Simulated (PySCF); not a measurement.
Several orderings of computed values.

Species are written as SMILES; each is one conformer at its optimised geometry, gas phase, non-relativistic unless stated; the electronic structure was computed with PySCF and density fitting.

The conformers computed, where there is a choice (atom-mapped SMILES and torsion angles):
- `[CH3:1][SiH2:2][C:3]([CH3:4])([CH3:5])[O:6][SiH2:7][Cl:8]`: C1–Si2–C3–C4 -57°, Si2–C3–O6–Si7 173°, C3–O6–Si7–Cl8 176°
- `[CH2:1]=[C:2]([CH3:3])[Si:4]([SiH3:5])([SiH3:6])[SiH2:7][Cl:8]`: C1–C2–Si4–Si5 119°, C2–Si4–Si7–Cl8 180°
- `[O:1]=[S:2](=[O:3])([Cl:4])[c:5]1[cH:6][c:7]([SiH3:8])[cH:9][s:10]1`: O1–S2–C5–C6 21°
- `[CH3:1][CH2:2][C@@H:3]([SiH2:4][Cl:5])[SiH2:6][O:7][CH3:8]`: C1–C2–C3–Si4 62°, C2–C3–Si4–Cl5 52°, C2–C3–Si6–O7 57°, C3–Si6–O7–C8 -179°
- `[SiH3:1][SiH:2]([SiH3:3])[SiH2:4][C@@H:5]1[CH2:6][C@@H:7]1[Cl:8]`: Si1–Si2–Si4–C5 173°, Si2–Si4–C5–C6 144°
- `[CH2:1]=[C:2]/[CH:3]=[CH:4]\[N:5]([SiH3:6])[SiH3:7]`: C3–C4–N5–Si6 165°
- `[CH2:1]=[CH:2][SiH:3]([CH:4]=[CH2:5])[N-:6][SiH3:7]`: C1–C2–Si3–C4 146°, C2–Si3–C4–C5 -30°, C2–Si3–N6–Si7 62°

The conformers of `ClCCC1[SiH2][SiH2][SiH2][SiH2]1` and `N#C[C@@H]1CC[C@@H](C(F)F)C1` aren't listed.

Question: Rank by HOMO energy, highest first (PBE0/pcSseg-1 at GFN2-xTB geometries).
A. `O=S(=O)(Cl)c1cc([SiH3])cs1`
B. `C=C(C)[Si]([SiH3])([SiH3])[SiH2]Cl`
C. `N#C[C@@H]1CC[C@@H](C(F)F)C1`
D. `ClCCC1[SiH2][SiH2][SiH2][SiH2]1`
E. `C[SiH2]C(C)(C)O[SiH2]Cl`

Answer: B (-7.59 eV), E (-7.79 eV), D (-7.94 eV), A (-8.08 eV), C (-9.33 eV).

Question: Rank by HOMO–LUMO gap, highest first (PBE0/pcSseg-1 at GFN2-xTB geometries).
A. `ClCCC1[SiH2][SiH2][SiH2][SiH2]1`
B. `[SiH3][SiH]([SiH3])[SiH2][C@H]1[C@H](C1)Cl`
C. `C[SiH2]C(C)(C)O[SiH2]Cl`
D. `CC[C@@H]([SiH2]Cl)[SiH2]OC`
E. `s1c(cc(c1)[SiH3])S(=O)(Cl)=O`

Answer: D (8.35 eV), C (8.23 eV), B (7.54 eV), A (6.88 eV), E (5.80 eV).

Question: Rank by smallest rotational constant, highest first (GFN2-xTB).
A. `O=S(=O)(Cl)c1cc([SiH3])cs1`
B. `C=[C]/C=C\N([SiH3])[SiH3]` [radical]
C. `C=C([Si]([SiH2]Cl)([SiH3])[SiH3])C`
D. `[SiH2](C(C)(C)O[SiH2]Cl)C`
E. `[N-]([SiH3])[SiH](C=C)C=C`

Answer: B (0.852 GHz), E (0.787 GHz), D (0.578 GHz), C (0.521 GHz), A (0.395 GHz).

Time and hardware: 9 timed runs behind this (inputs of 15 to 21 atoms) took 35 s to 1.9 min of wall time each (median 42 s), on one thread of various AMD EPYC, Arm Neoverse and Intel Xeon processors (where recorded). Some hosts were shared with other jobs.
